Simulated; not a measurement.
Question: Ra6+, configuration [Hg] 6p2. All-electron calculation, non-relativistic Kohn-Sham, PBEsol, spin-unpolarised, spherical densities, point nucleus; relativity is left out, which matters for an element this heavy. Program: a radial shooting solver on a logarithmic mesh with Libxc functionals. Some entries of the table are withheld. Estimate them.

orbital  occ.  eigenvalue (eV)  r(max) (bohr)
1s          2        -91601.47        0.01141
2s          2        -15771.88        0.06184
2p          6        -15236.08        0.04788
3s          2        -3945.972            (1)
3p          6              (2)         0.1573
3d         10        -3201.370         0.1228
4s          2        -1003.819         0.3682
4p          6        -886.3371         0.3654
4d         10        -667.9519            (3)
4f         14        -367.6060         0.3041
5s          2        -257.0064         0.7717
5p          6        -213.4983         0.8002
5d         10        -138.7639         0.8758
6s          2         -84.7350          1.641
6p          2         -71.4583            (4)

Answer: 
(1) 3s r(max) (bohr): 0.1677
(2) 3p eigenvalue (eV): -3686.465
(3) 4d r(max) (bohr): 0.3539
(4) 6p r(max) (bohr): 1.778

Run time: the run behind this took 0.12 s of wall time on one thread (processor not recorded).
